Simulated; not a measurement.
The numbers below are computed, except where a source is named.
Ionisation of neutral radium, [Rn] 7s2, to Ra+, [Rn] 7s1, under several functionals. Scalar-relativistic Kohn-Sham, spin-polarised, spherical densities, point nucleus; open shells are filled with parallel spins first (spin-orbit coupling, left out, can overturn this in heavy ions); a radial shooting solver on a logarithmic mesh with Libxc functionals. The NIST Atomic Spectra Database gives 5.278 eV (measured). Rank these functionals by the error of their Delta-SCF ionisation energy: exchange-only B88; HCTH/407; BP86; AM05; OLYP.

Answer. From best to worst: AM05 5.211 eV (-0.068); BP86 5.436 eV (+0.158); OLYP 5.063 eV (-0.216); HCTH/407 5.685 eV (+0.407); exchange-only B88 4.594 eV (-0.685).

Cost: 10 timed runs behind this took 0.32 to 0.46 s of wall time each (median 0.34 s), on one thread of Arm Neoverse V2. The hosts were shared, so the times are rough.
